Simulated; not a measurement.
The same group exchange along the group F, Cl, Br.

Gas-phase electronic energies from the program, PBE0-D4/def2-TZVP geometries. CCSD(T)/CBS adds triple-zeta CCSD(T) − MP2 to the extrapolated MP2 energy (def2 sets, frozen cores). This one scheme is used for every species. Functionals use def2-TZVPP. For Br outer-core shells are correlated without core-valence functions, which leaves a few kJ/mol of doubt a bond. Scalar relativity is left out up to krypton. Each species was taken in one conformer, which may not be the lowest.

```csv
reaction,PBE-D4 (kJ/mol),CCSD(T)/CBS(def2) (kJ/mol)
`F[SiH2]C[SiH3]` + `C#COC` → `COC#C[SiH3]` + `C[SiH2]F`,-46,-44
`[SiH3]C[SiH2]Cl` + `C#COC` → `COC#C[SiH3]` + `C[SiH2]Cl`,-45,-43
`[SiH3]C[SiH2]Br` + `C#COC` → `COC#C[SiH3]` + `C[SiH2]Br`,-45,-43
```

Largest T1 diagnostic: 0.013, for `COC#C[SiH3]`.

Wall-clock times of runs on species here: CCSD(T)/def2-TZVPP single point (8 runs), 1.9 s to 3.7 min each. They ran on 2 to 4 threads of various AMD EPYC and Arm Neoverse processors (where recorded), plus one NVIDIA H100 GPU for one of the runs. Some shared hosts and GPUs; development build.
